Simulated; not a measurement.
Isolated molecules relaxed with PBE0-D4/def2-TZVP; ΔE leaves out vibrations. CCSD(T)/CBS adds triple-zeta CCSD(T) − MP2 to the extrapolated MP2 energy (def2 sets, frozen cores). This one scheme is used for every species. DFT in def2-TZVPP. def2 core potentials past Kr. For In outer-core shells are correlated without core-valence functions, which leaves a few kJ/mol of doubt a bond. Each species was taken in one conformer, which may not be the lowest. Close contacts that the SMILES don't draw, and that count in the energies: In···O 2.32 Å in `OP(O)[O][InH2]`.

Reaction (hydrogenolysis of a P–O bond): `OP(O)[O][InH2]` + H₂ → `OPO` + `[OH][InH2]`

| level | ΔE (kJ/mol) | difference from CCSD(T)/CBS |
| --- | --- | --- |
| PBE-D4 | 104.9 | -14.2 |
| BLYP-D4 | 108.2 | -10.9 |
| r2SCAN-D4 | 119.7 | 0.6 |
| B97M-V | 116.8 | -2.3 |
| r2SCAN0-D4 | 118.8 | -0.3 |
| B2PLYP | 106.9 | -12.2 |
| HF/def2-TZVPP | 97.2 | -21.9 |
| CCSD/def2-TZVPP | 108.4 | -10.7 |
| CCSD(T)/def2-TZVPP | 114.3 | -4.8 |
| CCSD/CBS(def2) | 113.2 | -5.9 |
| CCSD(T)/CBS | 119.1 | 0 |

Problem. What do rigid-rotor, harmonic-oscillator terms from PBE0-D4/def2-TZVP frequencies (298.15 K, 1 bar) make of the CCSD(T)/CBS value? (Estimate.)

Solution. The program gave: ΔZPE = +19.5 kJ/mol, ΔH = +133.5 kJ/mol, ΔS = 53 J/(mol·K), ΔG = +117.7 kJ/mol.

Largest T1 diagnostic among the species: 0.017.

At CCSD(T), def2-SVP lies −3.2 kJ/mol from the extrapolated value and def2-TZVPP −4.8 kJ/mol. In def2-TZVPP, CCSD(T) changes the Hartree–Fock value by +17.1 kJ/mol (the triples alone add +5.9 kJ/mol) and MP2 changes it by +24.7 kJ/mol.

CCSD(T)/CBS has its own doubt, a few kJ/mol and more with outer-core shells, so smaller differences from it don't rank the levels.

Wall-clock times of runs on species here (2 to 9 atoms): CCSD(T)/def2-SVP single point (4 runs), 0.1 to 7.5 s each; PBE-D4/def2-TZVPP single point (4 runs), 0.1 to 2.7 s each; B97M-V/def2-TZVPP single point (4 runs), 0.15 to 9.5 s each; PBE0-D4/def2-TZVP vibrational analysis (4 runs), 0.15 s to 2.7 min each. They ran on 2 to 4 threads of various AMD EPYC and Arm Neoverse processors (where recorded). Some hosts were shared, so the times are rough. The program was a development build.
